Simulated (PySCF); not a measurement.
## ORD: `F[C@@H]1[SiH2]C[C@H]1S[SiH3]`, C₃H₉FSSi₂

Geometry:
```csv
atom,x (Å),y (Å),z (Å)
F1,-0.166,1.640,1.112
C2,-0.669,0.873,0.076
Si3,-2.416,0.065,0.257
C4,-1.270,-1.360,-0.303
C5,-0.025,-0.513,0.002
S6,1.299,-0.691,-1.248
Si7,2.836,0.499,-0.346
H8,-0.507,1.453,-0.837
H9,-2.861,-0.001,1.644
H10,-3.431,0.546,-0.672
H11,-1.331,-1.571,-1.370
H12,-1.286,-2.312,0.221
H13,0.403,-0.766,0.972
H14,3.990,0.211,-1.178
H15,2.976,0.033,1.028
H16,2.449,1.903,-0.393
```

Level of theory: TDDFT B3LYP/def2-SVPD circular dichroism and optical rotation, one conformer, gas phase in PySCF 2.14.0. Geometry: GFN2-xTB.

The molecule is flexible and this is one conformer; a measurement averages over conformers. States above about 6.6 eV (minus the energy of the highest occupied orbital) lie near or above the ionisation threshold and depend on the basis.

Stereocentres: C2 R, C5 R.

Question: What is the specific rotation at 633, 589.3, 546, 436, 405, 365, 355 nm?

Answer: [α] in deg dm⁻¹ (g/mL)⁻¹:
| λ (nm) | origin-invariant length gauge | modified velocity gauge | length gauge (centre of mass) | isotropic polarisability (au) |
| --- | --- | --- | --- | --- |
| 633 | +207.0 | +200.2 | +209.6 | 115.0 |
| 589.3 | +244.4 | +236.6 | +247.4 | 115.6 |
| 546 | +293.0 | +283.9 | +296.6 | 116.3 |
| 436 | +519.6 | +505.3 | +525.9 | 119.3 |
| 405 | +638.1 | +621.6 | +645.8 | 120.7 |
| 365 | +872.8 | +852.7 | +883.3 | 123.3 |
| 355 | +954.8 | +933.7 | +966.3 | 124.1 |

Question: And for the mirror image at 589.3 nm?

Answer: -244.4 deg dm⁻¹ (g/mL)⁻¹ (origin-invariant length gauge): the same size and the opposite sign.

Question: What is the molar rotation [Φ] = [α]·M/100 of the geometry above at 589.3 nm?

Answer: With M = 152.33 g/mol, +372.3 deg cm² dmol⁻¹ (origin-invariant length gauge).

The first excitation lies at 5.28 eV (235 nm) with R = -4.9 × 10⁻⁴⁰ esu² cm² (velocity form).

Cost: the PySCF run behind this (16 atoms in its input) took 1.8 min of wall time on one thread of Arm Neoverse V2, with a peak memory of 1 GiB. The host was shared, so the time is rough.
